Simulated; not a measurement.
The mean radii <r> (bohr) of the occupied orbitals of an atom or ion are listed with their occupations. Calculated with a radial shooting solver on a logarithmic mesh with Libxc functionals: scalar-relativistic Kohn-Sham, TASK exchange with Perdew-Wang LDA correlation, spin-polarised, spherical densities, finite nucleus; meta-GGA in the generalised Kohn-Sham scheme; Fermi nuclear charge, rms radius of each element as measured or else 0.836 A^(1/3) + 0.57 fm.

| orbital | occ. | <r> |
|---|---|---|
| 1s down | 1 | 0.01366 |
| 1s up | 1 | 0.01366 |
| 2s down | 1 | 0.05735 |
| 2s up | 1 | 0.05735 |
| 2p down | 3 | 0.05342 |
| 2p up | 3 | 0.05342 |
| 3s up | 1 | 0.1480 |
| 3s down | 1 | 0.1480 |
| 3p up | 3 | 0.1522 |
| 3p down | 3 | 0.1522 |
| 3d up | 5 | 0.1384 |
| 3d down | 5 | 0.1384 |
| 4s up | 1 | 0.3206 |
| 4s down | 1 | 0.3206 |
| 4p up | 3 | 0.3451 |
| 4p down | 3 | 0.3451 |
| 4d up | 5 | 0.3582 |
| 4d down | 5 | 0.3582 |
| 4f up | 7 | 0.3547 |
| 4f down | 7 | 0.3547 |
| 5s up | 1 | 0.6699 |
| 5s down | 1 | 0.6687 |
| 5p up | 3 | 0.7543 |
| 5p down | 3 | 0.7523 |
| 5d up | 5 | 0.8870 |
| 5d down | 5 | 0.8839 |
| 6s up | 1 | 1.474 |
| 6s down | 1 | 1.487 |
| 6p up | 3 | 1.794 |
| 6p down | 3 | 1.827 |
| 5f up | 3 | 1.415 |
| 7s up | 1 | 3.719 |
| 7s down | 1 | 3.820 |

Name the element and its charge. Open shells, if any, are filled with parallel spins first.

Answer. Z = 92, uranium, charge +1: U+ in [Rn] 5f3 7s2. The 1s radius gives Z: for a bare nucleus <r> = (2 gamma + 1)/(2Z) with gamma = sqrt(1 - (Z/c)^2), 0.01349 bohr for Z = 92, and screening makes it slightly larger (0.01366 here). The occupations add up to 91, and the charge is Z minus that.

Cost: the run behind this took 0.54 s (wall time) on one thread (processor not recorded).
